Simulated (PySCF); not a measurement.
# Spinor energies of Mt⁹⁰⁺ (meitnerium, charge +90)

Start: [Ar] 3d1; 3d3/2 filled at m_j = +3/2. Calculated with PySCF 2.14 in an even-tempered Gaussian basis (14 s from 42 bohr⁻², ratio 2.8; 13 p from 54 bohr⁻², ratio 2.8; 8 d from 54 bohr⁻², ratio 2.8; 3 f from 170 bohr⁻², ratio 3): generalised Hartree-Fock with the X2C-1e Hamiltonian and a Gaussian nucleus; one run each with spin-orbit coupling (SO) switched off, then screened by Boettger's factors.

```
spinor shell  electrons  ε, spin-free (eV)  ε, screened SO (eV)  weight of nominal j (screened SO)  rms radius, screened SO (bohr)
       1s1/2          2          -187476.2            -187231.5                              1.000                          0.0114
       2s1/2          2           -44617.0             -44539.1                              1.000                          0.0464
       2p1/2          2           -36327.4             -43551.8                              1.000                          0.0380
       2p3/2          4           -36327.4             -34160.3                              1.000                          0.0497
       3s1/2          2           -17278.8             -17255.3                              1.000                           0.116
       3p1/2          2           -14926.5             -16860.3                              1.000                           0.108
       3p3/2          4           -14926.5             -14317.4                              1.000                           0.130
       3d3/2          1           -13630.8             -13910.0                              1.000                           0.109
```

| quantity | spin-free | screened SO |
| --- | --- | --- |
| E (hartree) | -32553.37682 | -32845.36267 |
| M_J | 3/2 | 3/2 |
| ⟨J²⟩ | 3.750 | 3.750 |
| ⟨L²⟩ | 6.000 | 6.380 |
| ⟨S²⟩ | 0.750 | 1.130 |

Each row is a mean over spinors that exchange with the open shell spreads, by up to 46.222 eV (3p1/2).

Breit and QED terms are absent; they matter most for the inner s and p1/2 levels.

Densities and radii are taken from the X2C orbitals without a picture-change correction, which distorts them close to the nucleus.

Without spin-orbit coupling the j labels of p, d and f shells carry no meaning; the spin-free column gives the mean over the occupied spinors of each nl shell.
